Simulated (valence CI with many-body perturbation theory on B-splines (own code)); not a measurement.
## Questions on Lr XCIX

Level of theory: valence CI with perturbative core correlation (CI+MBPT): three valence electrons over a frozen Dirac-Fock core [He], radial functions for each j: 11 s, 11 p, 9 d, 7 f, 5 g, 2 h, 1 i, with the one-electron correlation potential Σ1 (screened to all orders), the two-electron term Σ2, the three-electron term Σ3, Breit, model QED; selected single and double excitations, second order for the rest (own B-spline code, finite nucleus).

No measured spectrum was set against this ion. As an estimate, large intervals hold to a few tenths of a per cent, small ones and those within an open d or f shell to about a per cent.

Levels are named by their leading jj configuration (3d3/2^4 stands for four electrons in 3d with j = 3/2), which in mixed levels can hold well under half, so a name can repeat and another be missing.

Rates and lifetimes use the calculated energies. Strong lines usually hold to 10 to 20 %, long lifetimes can be off by a factor of two.

(1) What is the ground level?

(2) What are the static dipole polarisabilities of the lowest levels?

(3) Where does the other parity begin?

(4) Name the longest-lived excited levels whose lifetime is computed, and their main decay.

(5) What is the ionisation energy?

Answers

(1) (2s^2 2p1/2) J=1/2, composition 100 % 2s2 2p 2P°, g = 0.553.

(2) (2s^2 2p1/2) J=1/2 2.50e-05 bohr³, of which the core gives 3.81e-08.

(3) At (2s 2p1/2^2) J=1/2, 36.1 Ry.

(4) (2s 2p1/2^2) J=1/2 at 36.1 Ry lives 16.9 ps, mostly by E1 to (2s^2 2p1/2) J=1/2; (2s 2p1/2 2p3/2) J=5/2 at 560.6 Ry lives 13.8 ps, mostly by E2 to (2s 2p1/2^2) J=1/2.

(5) 42271 eV; NIST lists 42300 ± 500 eV (theoretical).

Cost: the calculation behind this took 1.8 min on one thread of Arm Neoverse V1. The host was shared with other jobs.
